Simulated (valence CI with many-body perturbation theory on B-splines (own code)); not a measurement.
## Sg⁷³⁺: electric-dipole lines

Level of theory: configuration interaction combined with many-body perturbation theory (CI+MBPT): five valence electrons over a frozen Dirac-Fock core [Ar] 3d10, a basis of 9 s, 9 p, 8 d, 6 f, 3 g, 1 h functions for each j, with the one-electron correlation potential Σ1, the two-electron term Σ2, the three-electron term Σ3, Breit, model QED; selected CI, second order for the rest (own B-spline code, finite nucleus).

No measured spectrum was set against this ion. As an estimate, large intervals hold to a few tenths of a per cent, small ones and those within an open d or f shell to about a per cent. Among the levels kept, up to 560 cm⁻¹ of a level comes from second order outside the variational space, and about a tenth of that is noise between levels of different J, which matters for small intervals.

Lines 151 to 200 of 229 in falling wavelength, among levels below 104.24 Ry, chosen from the strongest by gf and those to the six lowest levels. Wavelengths and rates use the calculated energies. Electric multipoles are in the length gauge, E1 and E2 with the static RPA response of the core. Weak lines are less certain than strong ones. Lines between different terms over intervals too small for the method are left out, as are lines whose strength nearly cancels. Where a level lies close to another of its J and parity, the split of strength between their lines is uncertain. The highest levels of a list are the least certain.

Levels are named by their leading jj configuration (3d3/2^4 stands for four electrons in 3d with j = 3/2), which in mixed levels can hold well under half, so a name can repeat and another be missing. Letters in brackets count levels of one name in rising energy.

| λ vac (Å) | Upper | Lower | A (s⁻¹) | S (a.u.) with core polarisation | S without |
| --- | --- | --- | --- | --- | --- |
| 28.12 | (4s^2 4p1/2 4p3/2 4d5/2) J=1/2 | (4s^2 4p1/2 4p3/2^2) J=3/2 | 2.03e+11 | 4.45e-03 | 4.63e-03 |
| 28.11 | (4s^2 4p1/2 4p3/2 4f5/2) J=7/2 [b] | (4s^2 4p1/2 4p3/2 4d3/2) J=5/2 [a] | 4.56e+10 | 4.00e-03 | 4.16e-03 |
| 28.05 | (4s^2 4p1/2 4p3/2 4f5/2) J=5/2 [b] | (4s^2 4p1/2 4p3/2 4d3/2) J=3/2 [a] | 1.54e+11 | 1.00e-02 | 1.04e-02 |
| 27.94 | (4s^2 4p1/2 4p3/2 4f5/2) J=5/2 [b] | (4s^2 4p1/2 4p3/2 4d3/2) J=5/2 [a] | 1.98e+11 | 1.28e-02 | 1.33e-02 |
| 27.83 | (4s 4p1/2^2 4p3/2 4d5/2) J=3/2 [b] | (4s 4p1/2^2 4p3/2^2) J=5/2 | 6.76e+10 | 2.88e-03 | 2.99e-03 |
| 27.73 | (4s^2 4p1/2 4p3/2 4f5/2) J=9/2 | (4s^2 4p1/2 4p3/2 4d3/2) J=7/2 | 2.73e+12 | 2.87e-01 | 2.98e-01 |
| 27.58 | (4s 4p1/2^2 4p3/2 4d5/2) J=5/2 [b] | (4s 4p1/2^2 4p3/2^2) J=5/2 | 1.04e+11 | 6.43e-03 | 6.70e-03 |
| 27.33 | (4s^2 4p1/2 4d3/2 4d5/2) J=3/2 [b] | (4s^2 4p1/2 4p3/2 4d3/2) J=3/2 [a] | 7.49e+10 | 3.02e-03 | 3.14e-03 |
| 27.05 | (4s^2 4p1/2 4p3/2 4f5/2) J=7/2 [c] | (4s^2 4p1/2 4p3/2 4d3/2) J=7/2 | 1.31e+11 | 1.02e-02 | 1.06e-02 |
| 27.04 | (4s^2 4p1/2 4p3/2 4f5/2) J=5/2 [c] | (4s^2 4p1/2 4p3/2 4d3/2) J=5/2 [a] | 1.07e+11 | 6.25e-03 | 6.51e-03 |
| 26.99 | (4s^2 4p1/2 4p3/2 4f5/2) J=3/2 [b] | (4s^2 4p1/2 4p3/2 4d3/2) J=3/2 [a] | 1.25e+11 | 4.84e-03 | 5.04e-03 |
| 26.52 | (4s^2 4p1/2 4p3/2 4f5/2) J=7/2 [c] | (4s^2 4p1/2 4p3/2 4d3/2) J=5/2 [a] | 1.18e+11 | 8.71e-03 | 9.06e-03 |
| 25.30 | (4s^2 4p1/2 4p3/2 4f5/2) J=5/2 [a] | (4s 4p1/2^2 4p3/2^2) J=3/2 | 5.17e+10 | 2.48e-03 | 2.58e-03 |
| 24.37 | (4s^2 4p1/2 4p3/2 4f5/2) J=5/2 [c] | (4s 4p1/2^2 4p3/2^2) J=3/2 | 4.92e+10 | 2.11e-03 | 2.20e-03 |
| 17.11 | (4s 4p1/2^2 4p3/2 4d3/2) J=5/2 [a] | (4s^2 4p1/2^2 4d5/2) J=5/2 | 1.04e+09 | 1.55e-05 | 1.60e-05 |
| 17.09 | (4s 4p1/2^2 4p3/2 4d3/2) J=3/2 [a] | (4s^2 4p1/2^2 4d5/2) J=5/2 | 1.26e+08 | 1.24e-06 | 1.30e-06 |
| 16.90 | (4s 4p1/2^2 4p3/2 4d3/2) J=7/2 | (4s^2 4p1/2^2 4d5/2) J=5/2 | 9.08e+10 | 1.73e-03 | 1.81e-03 |
| 16.55 | (4s 4p1/2^2 4p3/2 4d3/2) J=3/2 [b] | (4s^2 4p1/2^2 4d5/2) J=5/2 | 1.13e+10 | 1.02e-04 | 1.06e-04 |
| 16.39 | (4s 4p1/2^2 4p3/2 4d3/2) J=5/2 [b] | (4s^2 4p1/2^2 4d5/2) J=5/2 | 8.70e+09 | 1.13e-04 | 1.19e-04 |
| 15.27 | (4s^2 4p1/2 4d3/2^2) J=5/2 | (4s^2 4p1/2^2 4d5/2) J=5/2 | 1.78e+08 | 1.88e-06 | 1.97e-06 |
| 14.58 | (4s^2 4p1/2 4d3/2^2) J=3/2 | (4s^2 4p1/2^2 4d5/2) J=5/2 | 2.81e+10 | 1.72e-04 | 1.80e-04 |
| 14.30 | (4s 4p1/2^2 4p3/2 4d3/2) J=5/2 [a] | (4s^2 4p1/2^2 4d3/2) J=3/2 | 6.15e+10 | 5.33e-04 | 5.57e-04 |
| 14.29 | (4s 4p1/2^2 4p3/2 4d5/2) J=5/2 [a] | (4s^2 4p1/2^2 4d5/2) J=5/2 | 1.93e+12 | 1.66e-02 | 1.74e-02 |
| 14.29 | (4s 4p1/2^2 4p3/2 4d3/2) J=3/2 [a] | (4s^2 4p1/2^2 4d3/2) J=3/2 | 4.84e+11 | 2.79e-03 | 2.91e-03 |
| 14.28 | (4s 4p1/2^2 4p3/2 4d3/2) J=1/2 [a] | (4s^2 4p1/2^2 4d3/2) J=3/2 | 1.68e+10 | 4.84e-05 | 5.07e-05 |
| 14.25 | (4s 4p1/2^2 4p3/2^2) J=5/2 | (4s^2 4p1/2^2 4p3/2) J=3/2 | 2.83e+12 | 2.42e-02 | 2.53e-02 |
| 14.17 | (4s 4p1/2^2 4p3/2 4d5/2) J=7/2 [a] | (4s^2 4p1/2^2 4d5/2) J=5/2 | 6.41e+11 | 7.20e-03 | 7.51e-03 |
| 14.12 | (4s 4p1/2^2 4p3/2 4d5/2) J=3/2 [a] | (4s^2 4p1/2^2 4d5/2) J=5/2 | 1.27e+12 | 7.06e-03 | 7.36e-03 |
| 14.00 | (4s 4p1/2^2 4p3/2 4d5/2) J=7/2 [b] | (4s^2 4p1/2^2 4d5/2) J=5/2 | 8.96e+12 | 9.70e-02 | 1.01e-01 |
| 13.91 | (4s 4p1/2^2 4p3/2 4d3/2) J=3/2 [b] | (4s^2 4p1/2^2 4d3/2) J=3/2 | 7.08e+12 | 3.76e-02 | 3.92e-02 |
| 13.84 | (4s 4p1/2^2 4p3/2^2) J=1/2 | (4s^2 4p1/2^2 4p3/2) J=3/2 | 7.12e+12 | 1.86e-02 | 1.95e-02 |
| 13.82 | (4s 4p1/2^2 4p3/2^2) J=3/2 | (4s^2 4p1/2^2 4p3/2) J=3/2 | 1.31e+13 | 6.83e-02 | 7.13e-02 |
| 13.80 | (4s 4p1/2^2 4p3/2 4d5/2) J=3/2 [b] | (4s^2 4p1/2^2 4d5/2) J=5/2 | 8.34e+12 | 4.33e-02 | 4.51e-02 |
| 13.80 | (4s 4p1/2^2 4p3/2 4d3/2) J=5/2 [b] | (4s^2 4p1/2^2 4d3/2) J=3/2 | 1.44e+13 | 1.12e-01 | 1.17e-01 |
| 13.77 | (4s 4p1/2^2 4p3/2 4d3/2) J=1/2 [b] | (4s^2 4p1/2^2 4d3/2) J=3/2 | 1.16e+13 | 3.00e-02 | 3.13e-02 |
| 13.73 | (4s 4p1/2^2 4p3/2 4d5/2) J=5/2 [b] | (4s^2 4p1/2^2 4d5/2) J=5/2 | 7.27e+12 | 5.57e-02 | 5.82e-02 |
| 13.13 | (4s^2 4p1/2 4d3/2 4d5/2) J=7/2 | (4s^2 4p1/2^2 4d5/2) J=5/2 | 2.52e+09 | 2.26e-05 | 2.35e-05 |
| 13.09 | (4s^2 4p1/2 4d3/2 4d5/2) J=5/2 | (4s^2 4p1/2^2 4d5/2) J=5/2 | 6.40e+11 | 4.26e-03 | 4.45e-03 |
| 13.09 | (4s^2 4p1/2 4p3/2 4d3/2) J=5/2 [a] | (4s^2 4p1/2^2 4p3/2) J=3/2 | 9.29e+09 | 6.17e-05 | 6.46e-05 |
| 13.06 | (4s^2 4p1/2 4p3/2 4d3/2) J=3/2 [a] | (4s^2 4p1/2^2 4p3/2) J=3/2 | 1.22e+12 | 5.37e-03 | 5.61e-03 |
| 13.06 | (4s^2 4p1/2 4p3/2 4d3/2) J=1/2 [a] | (4s^2 4p1/2^2 4p3/2) J=3/2 | 2.22e+09 | 4.87e-06 | 5.16e-06 |
| 13.03 | (4s^2 4p1/2 4d3/2 4d5/2) J=3/2 [a] | (4s^2 4p1/2^2 4d5/2) J=5/2 | 2.63e+11 | 1.15e-03 | 1.20e-03 |
| 13.00 | (4s^2 4p3/2^3) J=3/2 | (4s^2 4p1/2^2 4d5/2) J=5/2 | 1.62e+10 | 7.03e-05 | 7.36e-05 |
| 12.99 | (4s^2 4p1/2 4d3/2^2) J=5/2 | (4s^2 4p1/2^2 4d3/2) J=3/2 | 1.02e+13 | 6.61e-02 | 6.92e-02 |
| 12.78 | (4s^2 4p1/2 4p3/2 4f5/2) J=5/2 [a] | (4s^2 4p1/2^2 4d5/2) J=5/2 | 6.91e+11 | 4.27e-03 | 4.47e-03 |
| 12.78 | (4s^2 4p1/2 4p3/2 4f5/2) J=7/2 [a] | (4s^2 4p1/2^2 4d5/2) J=5/2 | 1.77e+12 | 1.46e-02 | 1.53e-02 |
| 12.76 | (4s^2 4p1/2 4p3/2 4f5/2) J=7/2 [b] | (4s^2 4p1/2^2 4d5/2) J=5/2 | 1.58e+13 | 1.30e-01 | 1.36e-01 |
| 12.74 | (4s^2 4p1/2 4p3/2 4f5/2) J=3/2 [a] | (4s^2 4p1/2^2 4d5/2) J=5/2 | 2.55e+11 | 1.04e-03 | 1.09e-03 |
| 12.72 | (4s^2 4p1/2 4p3/2 4f5/2) J=5/2 [b] | (4s^2 4p1/2^2 4d5/2) J=5/2 | 1.44e+13 | 8.77e-02 | 9.18e-02 |
| 12.63 | (4s^2 4p1/2 4p3/2 4d3/2) J=5/2 [b] | (4s^2 4p1/2^2 4p3/2) J=3/2 | 2.55e+13 | 1.52e-01 | 1.59e-01 |

The calculation behind this took 3.1 min (wall time) on one thread of Intel Xeon 6975P-C (Granite Rapids). The host was shared with other jobs, which can slow a run.
